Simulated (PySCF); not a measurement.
C2H5FO2Si, SMILES FC1([SiH3])OCO1.

Geometry: PBE0-D3(BJ)/def2-SVP. This is a generated structure with no PubChem entry under its InChIKey; it may be hypothetical.

Calculation: PySCF 2.14.0 with TDDFT-PBE/def2-SVPD.

Vertical excitations. Gas-phase values at a fixed geometry. State labels are in the subgroup Cs.

### Question
Estimate the UV-visible absorptions. (The exact figures need the calculation; the answer reports its results.)

### Answer

| state | symmetry | energy (eV) | λ (nm) | f | main pairs |
|---|---|---|---|---|---|
| S1 | A" | 6.21 | 200 | 0.005 | HOMO→LUMO 99 % |
| S2 | A' | 6.29 | 197 | 0.023 | HOMO→LUMO+1 96 % |
| S3 | A' | 6.83 | 181 | 0.060 | HOMO→LUMO+2 93 % |
| S4 | A' | 6.98 | 178 | 0.016 | HOMO→LUMO+3 84 %, HOMO→LUMO+4 13 % |
| S5 | A' | 7.05 | 176 | 0.043 | HOMO→LUMO+4 85 % |
| S6 | A" | 7.38 | 168 | 0.001 | HOMO−1→LUMO+1 100 % |
| S7 | A' | 7.39 | 168 | 0.048 | HOMO−1→LUMO 94 % |
| S8 | A" | 7.52 | 165 | 0.000 | HOMO→LUMO+5 98 % |
| S9 | A" | 7.80 | 159 | 0.001 | HOMO−2→LUMO 98 % |
| S10 | A' | 7.85 | 158 | 0.041 | HOMO→LUMO+6 97 % |
| T1 | A" | 5.79 | 214 | 0 | HOMO→LUMO 99 % |
| T2 | A' | 6.04 | 205 | 0 | HOMO→LUMO+1 99 % |
| T3 | A' | 6.62 | 187 | 0 | HOMO→LUMO+2 87 % |
| T4 | A' | 6.68 | 186 | 0 | HOMO→LUMO+3 87 % |
Triplets are in the Tamm–Dancoff approximation, which puts them higher than full response would, so one can lie above its singlet here.
